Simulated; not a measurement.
Correlation energies from several functionals, in hartree. Species: Li2+ 1s1; No [Rn] 5f14 7s2; Ga+ [Ar] 3d10 4s2. All-electron calculation, non-relativistic Kohn-Sham, exchange-only LDA, spin-polarised, spherical densities, point nucleus. Program: a radial shooting solver on a logarithmic mesh with Libxc functionals. Every spin shell is full or empty, so the densities are truly spherical. Functionals are evaluated on that one density, not self-consistently.

PW92: Li2+ -0.033990; No -10.970; Ga+ -2.7120
Wigner: Li2+ 0; No -5.5265; Ga+ -1.5953
Chachiyo: Li2+ -0.033651; No -10.859; Ga+ -2.6711
PBE: Li2+ -0.0061681; No -6.6105; Ga+ -1.4290
P86: Li2+ 0.0043959; No -7.4012; Ga+ -1.6260
PW91: Li2+ -0.0076841; No -7.0680; Ga+ -1.5532
AM05: Li2+ -0.029681; No -10.390; Ga+ -2.4983
OP (B88): Li2+ 0; No -5.5637; Ga+ -1.4027
TPSS: Li2+ 0; No -6.6078; Ga+ -1.4332
r2SCAN: Li2+ 0; No -6.6944; Ga+ -1.4592
Tao-Mo: Li2+ 0; No -6.4918; Ga+ -1.3643

Cost: 3 timed runs behind this took 0.05 to 0.32 s of wall time each, on one thread of Intel Xeon Platinum 8375C. The hosts were shared with other jobs.
